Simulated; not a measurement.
Total energies of RuCp(C5H4SiH3) (C₁₀H₁₂RuSi) from the program at PBE0-D4/def2-TZVP, gas phase (1 Eh = 27.2114 eV = 2625.5 kJ/mol). The reference geometry is relaxed at r2SCAN-D4/def2-SVP.

| state | geometry | energy (Eh) |
| --- | --- | --- |
| charge 0 singlet | reference | -772.32895 |
| charge 1 doublet | reference | -772.05736 |
| charge 1 doublet | relaxed at r2SCAN-D4/def2-SVP | -772.06141 |
| charge -1 doublet | reference | -772.27925 |
| charge -1 doublet | relaxed at r2SCAN-D4/def2-SVP | -772.29647 |
| charge 0 triplet | relaxed at r2SCAN-D4/def2-SVP | -772.23266 |
| free Ru atom (quintet) | – | -94.79423 |
| free C atom (triplet) | – | -37.80537 |
| free H atom (doublet) | – | -0.50104 |
| free Si atom (triplet) | – | -289.24943 |

In the def2 sets Ru takes a core potential; there is no spin–orbit coupling. Single mean-field runs in def2-TZVP are fitted with def2-universal-jkfit.

Problem. Work out the vertical ionisation energy to the doublet.

Solution. E(charge 1 doublet) − E(charge 0 singlet) = -772.05736 − (-772.32895) = 0.27159 Eh = 7.39 eV. For comparison, −ε of the highest occupied level is 6.18 eV at this level, 1.21 eV less.

Problem. Work out the vertical electron affinity, to the doublet.

Solution. E(charge 0 singlet) − E(charge -1 doublet) = -772.32895 − (-772.27925) = -0.04970 Eh = -1.35 eV; negative, so the extra electron isn't bound. The basis lacks diffuse functions, which makes affinities too small.

Problem. Give the fundamental gap IE − EA, the Mulliken electronegativity (IE + EA)/2 and the hardness (IE − EA)/2.

Solution. From the values in Eh: IE − EA = 0.27159 − (-0.04970) = 0.32129 Eh = 8.74 eV; (IE + EA)/2 = 3.02 eV; (IE − EA)/2 = 4.37 eV. The HOMO–LUMO gap of the same run is 6.34 eV, 2.40 eV smaller than the fundamental gap.

Problem. How much does the charge 1 doublet relax, and what is the adiabatic ionisation energy?

Solution. Relaxation: -772.05736 − (-772.06141) = 0.00405 Eh = 0.11 eV. Adiabatic ionisation energy: 0.26754 Eh = 7.28 eV, without zero-point energy. 

Problem. How much does the charge -1 doublet relax, and what is the adiabatic electron affinity?

Solution. Relaxation: -772.27925 − (-772.29647) = 0.01722 Eh = 0.47 eV. Adiabatic electron affinity: -0.03248 Eh = -0.88 eV, without zero-point energy. 

Problem. Which of the charge 0 states is lowest, and how far above it are the others?

Solution. The singlet. triplet: -772.23266 − (-772.32895) = 0.09629 Eh = 252.8 kJ/mol. A quintet, which d6 allows, wasn't run and may lie lower.

Problem. What is the binding energy per atom against free atoms?

Solution. Atoms: 1 × (-94.79423) + 10 × (-37.80537) + 12 × (-0.50104) + 1 × (-289.24943) = -768.10984 Eh. Binding: -768.10984 − (-772.32895) = 4.21911 Eh = 114.81 eV, or 4.78 eV for each of 24 atoms (no zero-point energy, no counterpoise term).

At PBE0-D4/def2-TZVP the highest occupied level of the charge -1 doublet lies above zero (up to 2.65 eV). By energy differences it is unbound by 1.35 eV (vertical, against the charge 0 singlet, at PBE0-D4/def2-TZVP) and held by the finite basis. At PBE0-D4/def2-TZVP the highest occupied level of the relaxed charge -1 doublet lies above zero (up to 1.37 eV). By energy differences it is unbound by 0.88 eV (each at its own geometry, against the charge 0 singlet, at PBE0-D4/def2-TZVP) and held by the finite basis.

Time and hardware: 6 timed runs behind this (PBE0-D4/def2-TZVP single point; inputs of 24 atoms) took 7 to 14 s of wall time each (median 9.5 s), on one NVIDIA H100 GPU, with 2 threads of AMD EPYC 7R13. Launch command: `dft run in.yaml --threads 2 --pin off --events-out ev --progress --plain --max-ram 32768MiB --backend cuda --devices 0, --max-vram 18GiB`. The hosts and some GPUs were shared, so the times are rough. The program was a development build.
